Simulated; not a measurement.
Results of a calculation; reference values are marked as such.
Species: Be+. Configuration: [He] 2s1. Level of theory: scalar-relativistic Kohn-Sham, r2SCAN, spin-polarised, spherical densities, finite nucleus; open shells are filled with parallel spins first; meta-GGA in the generalised Kohn-Sham scheme; Fermi nuclear charge, rms radius 2.519 fm (a radial shooting solver on a logarithmic mesh with Libxc functionals).

Radial electron density D(r) = 4 pi r^2 rho(r):

r (bohr)  D(r) (e/bohr)  spin D(r)
0.02312          0.1976    0.00570
0.02565          0.2384    0.00687
0.02846          0.2870    0.00827
0.03158          0.3446    0.00993
0.03477          0.4071     0.0117
0.03858          0.4861     0.0140
0.0428           0.5787     0.0166
0.04712          0.6775     0.0194
0.05228          0.8006     0.0229
0.05801          0.9418     0.0269
0.06437           1.102     0.0314
0.07085           1.269     0.0361
0.07862           1.469     0.0416
0.08724           1.690     0.0477
0.0968            1.929     0.0541
0.1066            2.165     0.0603
0.1182            2.432     0.0671
0.1312            2.706     0.0738
0.1456            2.978     0.0800
0.1602            3.220     0.0851
0.1778            3.461     0.0893
0.1973            3.667     0.0918
0.2172            3.814     0.0921
0.241             3.916     0.0899
0.2674            3.946     0.0847
0.2967            3.894     0.0763
0.3266            3.771     0.0659
0.3624            3.555     0.0522
0.4021            3.262     0.0369
0.4461            2.904     0.0215
0.4911            2.535    0.00889
0.5449            2.116  -0.000743
0.6046            1.702   -0.00372
0.6656            1.347    0.00157
0.7385            1.013     0.0184
0.8195           0.7477     0.0491
0.9093           0.5582     0.0948
1.001            0.4494      0.149
1.111            0.3937      0.218
1.232            0.3875      0.291
1.367            0.4145      0.366
1.505            0.4491      0.425
1.67             0.4803      0.471
1.853            0.4929      0.489
2.056            0.4791      0.478
2.263            0.4417      0.441
2.511            0.3790      0.379
2.787            0.3021      0.302
3.068            0.2284      0.228
3.404            0.1553      0.155
3.777           0.09627     0.0963
4.191           0.05393     0.0539
4.613           0.02866     0.0287
5.119           0.01289     0.0129
5.68           0.005104    0.00510
6.302          0.001759    0.00176
6.937         0.0005757   0.000576
7.697         0.0001468   0.000147

D(r) has 2 maxima, at r = 0.263, 1.85 bohr, and minima at 1.18 bohr, inside which lie 2.06 electrons.

Timing: the calculation behind this needed 0.08 s of wall time on one thread (processor not recorded).
